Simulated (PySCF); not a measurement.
Species: `C=CC(Cl)(Cl)[SiH2][SiH2]C#N`. The columns A, B, C and D hold Mulliken, IAO, Hirshfeld and ESP-fitted charges (e) of one PBE0/pcSseg-1 density (PySCF), in a shuffled order. Coordinates in Å (GFN2-xTB); the density's dipole moment is (-3.38, -0.04, -1.31) D.

```json
{"atom": "C1", "x": "-3.191", "y": "0.522", "z": "0.385", "A": "-0.295", "B": "-0.302", "C": "-0.086", "D": "-0.100"}
{"atom": "C2", "x": "-2.183", "y": "0.230", "z": "-0.418", "A": "-0.154", "B": "-0.011", "C": "-0.064", "D": "-0.092"}
{"atom": "C3", "x": "-0.962", "y": "-0.517", "z": "-0.057", "A": "-0.199", "B": "-0.425", "C": "-0.007", "D": "-0.590"}
{"atom": "Cl4", "x": "-1.148", "y": "-1.444", "z": "1.455", "A": "-0.062", "B": "+0.031", "C": "-0.010", "D": "-0.022"}
{"atom": "Cl5", "x": "-0.575", "y": "-1.688", "z": "-1.374", "A": "-0.081", "B": "+0.012", "C": "-0.037", "D": "-0.023"}
{"atom": "Si6", "x": "0.598", "y": "0.620", "z": "0.162", "A": "+0.486", "B": "+0.255", "C": "+0.238", "D": "+0.445"}
{"atom": "Si7", "x": "2.419", "y": "-0.770", "z": "0.525", "A": "+0.462", "B": "+0.104", "C": "+0.285", "D": "+0.427"}
{"atom": "C8", "x": "3.754", "y": "0.349", "z": "1.199", "A": "-0.151", "B": "+0.254", "C": "-0.038", "D": "-0.205"}
{"atom": "N9", "x": "4.564", "y": "1.049", "z": "1.608", "A": "-0.196", "B": "-0.409", "C": "-0.200", "D": "-0.199"}
{"atom": "H10", "x": "-3.232", "y": "0.180", "z": "1.405", "A": "+0.164", "B": "+0.176", "C": "+0.040", "D": "+0.140"}
{"atom": "H11", "x": "-4.020", "y": "1.117", "z": "0.044", "A": "+0.167", "B": "+0.157", "C": "+0.060", "D": "+0.134"}
{"atom": "H12", "x": "-2.171", "y": "0.587", "z": "-1.439", "A": "+0.167", "B": "+0.164", "C": "+0.051", "D": "+0.135"}
{"atom": "H13", "x": "0.651", "y": "1.407", "z": "-1.076", "A": "-0.088", "B": "-0.013", "C": "-0.064", "D": "-0.021"}
{"atom": "H14", "x": "0.212", "y": "1.526", "z": "1.248", "A": "-0.081", "B": "0.000", "C": "-0.062", "D": "-0.006"}
{"atom": "H15", "x": "2.261", "y": "-1.812", "z": "1.543", "A": "-0.066", "B": "+0.006", "C": "-0.051", "D": "-0.007"}
{"atom": "H16", "x": "3.015", "y": "-1.346", "z": "-0.686", "A": "-0.071", "B": "+0.001", "C": "-0.053", "D": "-0.015"}
```

**Question.** Which column most likely holds the ESP-fitted charges?

**Answer.** B. Σ q r misses the density's dipole by 0.06 D (B), 1.08 D (C), 1.22 D (D), 1.28 D (A). Charges fitted to the outside potential are the only set here that is tied to the molecule's multipoles.

**Question.** And the Hirshfeld charges?

**Answer.** C. The mean sizes are 0.084 e (C), 0.145 e (B), 0.160 e (D), 0.181 e (A), and Hirshfeld charges are commonly the smallest of these schemes.

As computed, A = IAO, B = ESP-fitted, C = Hirshfeld, D = Mulliken. Hydrogens on carbon: IAO +0.16 to +0.17, ESP-fitted +0.16 to +0.18, Hirshfeld +0.04 to +0.06, Mulliken +0.13 to +0.14 e.

The IAO scheme projects the occupied orbitals on a minimal set of polarised atomic orbitals and counts the electrons in each atom's part of it. The ESP scheme is a least-squares fit of atom-centred charges to the potential on four shells outside the van der Waals surface, with the total charge fixed.

The structure is a single GFN2-xTB conformer in the gas phase; no vibrational or solvent corrections.

The values belong to the conformer `[CH2:1]=[CH:2][C:3]([Cl:4])([Cl:5])[SiH2:6][SiH2:7][C:8]#[N:9]`: C1–C2–C3–Cl4 18°, C2–C3–Si6–Si7 -175°, C3–Si6–Si7–C8 -164°.

Timing: the PBE0/pcSseg-1 NMR shielding run behind this (16 atoms in its input) took 23 s of wall time on one thread of AMD EPYC 9R45, with a peak memory of 0.96 GiB. The host was shared with other jobs.
